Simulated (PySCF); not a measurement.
Compound: InMe2(nacnacH), C5H11InN2.
Bonds: In1–C2, In1–C6, In1–N10, In1–N14, N10–C11, C11–C12, C12–C13, C13–N14. Hydrogens: H3, H4, H5 on C2; H7, H8, H9 on C6; H15 on N10; H16 on C11; H17 on C12; H18 on C13; H19 on N14.

Method: PySCF 2.14.0, PBE0-D3(BJ)/def2-SVP geometry optimisation, gas phase, def2 core potentials past Kr.

Problem. How far are the bound atoms from In1?

Solution. 4 atoms: C6 2.167 Å, C2 2.167 Å, N10 2.216 Å, N14 2.217 Å. The nearest atom not counted as bound is H7, at 2.74 Å (others tie with it).

Problem. List the angles at In1.

Solution. 
| angle | degrees | distance of the outer atoms (Å) |
| --- | --- | --- |
| C2–In1–C6 | 130.3 | 3.93 |
| C2–In1–N10 | 108.4 | 3.56 |
| C2–In1–N14 | 108.0 | 3.55 |
| C6–In1–N14 | 107.9 | 3.54 |
| C6–In1–N10 | 107.8 | 3.54 |
| N10–In1–N14 | 85.3 | 3.00 |

Problem. Describe the arrangement about In1 in numbers.

Solution. Angles from 85.3° to 130.3°; τ4 = (360° − α − β)/141° = 0.86 with α and β the two widest (0 for a square, 1 for a tetrahedron).

Problem. What are the other bond lengths?

Solution. C2–H3 and 5 like bonds 1.100 Å; N10–C11, C13–N14 1.315 Å; N10–H15, N14–H19 1.015 Å; C11–C12, C12–C13 1.400 Å; C11–H16, C13–H18 1.102 Å; C12–H17 1.090 Å.

Problem. Give some angles away from the centre.

Solution. In1–N10–C11 126.4°, N10–C11–C12 127.7°, C11–C12–C13 126.5°.

Point group: near C2v, missed by 0.24 Å at most; the miss may be what the optimiser left on a soft mode (C2 holds within 0.08 Å). Charge 0, singlet. PBE0-D3(BJ)/def2-SVP frequencies: not computed here.

One conformer stands for the species.

Timing: the PBE0-D3(BJ)/def2-SVP geometry optimisation behind this (19 atoms in its input) needed 3.8 min on one thread of Arm Neoverse V1, with a peak memory of 0.77 GiB. The host was shared with other jobs, which can slow a run.
